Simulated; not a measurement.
Results of a calculation; reference values are marked as such.
Species: Rn XVIII. Configuration: [Xe] 4f14 5d1 (the NIST ground configuration). Code: a radial shooting solver on a logarithmic mesh with Libxc functionals. Model: scalar-relativistic Kohn-Sham, BLYP, spin-polarised, spherical densities, finite nucleus; open shells are filled with parallel spins first (spin-orbit coupling, left out, can overturn this in heavy ions); Fermi nuclear charge, rms radius 5.6915 fm.

Radial electron density D(r) = 4 pi r^2 rho(r):

r (bohr)  D(r) (e/bohr)   spin D(r)
0.001308          22.52  -0.0000983
0.001499          26.93   -0.000117
0.001717          32.05   -0.000138
0.001967          37.92   -0.000162
0.002254          44.58   -0.000189
0.002562          51.57   -0.000217
0.002935          59.71   -0.000248
0.003362          68.49   -0.000281
0.003852          77.71   -0.000315
0.004413          87.10   -0.000348
0.005056          96.29   -0.000379
0.005793          104.8   -0.000406
0.006584          111.7   -0.000428
0.007543          117.4   -0.000445
0.008642          120.8   -0.000457
0.009901          121.8   -0.000460
0.01134           120.3   -0.000451
0.013             116.9   -0.000413
0.01489           112.6   -0.000303
0.01692           109.1  -0.0000504
0.01939           107.7    0.000557
0.02221           110.2     0.00186
0.02545           117.7     0.00446
0.02916           129.6     0.00934
0.0334            144.0      0.0179
0.03827           157.0      0.0320
0.04349           164.3      0.0522
0.04983           164.1      0.0826
0.05709           155.5       0.122
0.06541           142.5       0.168
0.07494           131.8       0.212
0.08585           129.6       0.241
0.09836           137.4       0.241
0.1118            149.3       0.203
0.1281            156.7       0.126
0.1467            150.4      0.0393
0.1681            130.4    -0.00865
0.1926            106.8      0.0316
0.2207            92.49       0.172
0.2528            93.36       0.359
0.2873            102.1       0.478
0.3292            107.2       0.448
0.3771            99.14       0.256
0.4321            79.45      0.0383
0.495             57.18     0.00469
0.5672            40.21       0.289
0.6498            30.12       0.824
0.7385            24.05        1.33
0.8461            18.00        1.59
0.9694            11.63        1.44
1.111             6.120        1.01
1.272             2.539       0.551
1.458            0.8121       0.229
1.67             0.1963      0.0714
1.898           0.03900      0.0178
2.175          0.004953     0.00281
2.491         0.0004215    0.000289

D(r) has 4 maxima, at r = 0.00974, 0.0464, 0.130, 0.327 bohr, and minima at 0.0192, 0.0825, 0.233 bohr, inside which lie 1.87, 10.90, 30.15 electrons.

Run time: the run behind this took 0.26 s of wall time on one thread (processor not recorded).
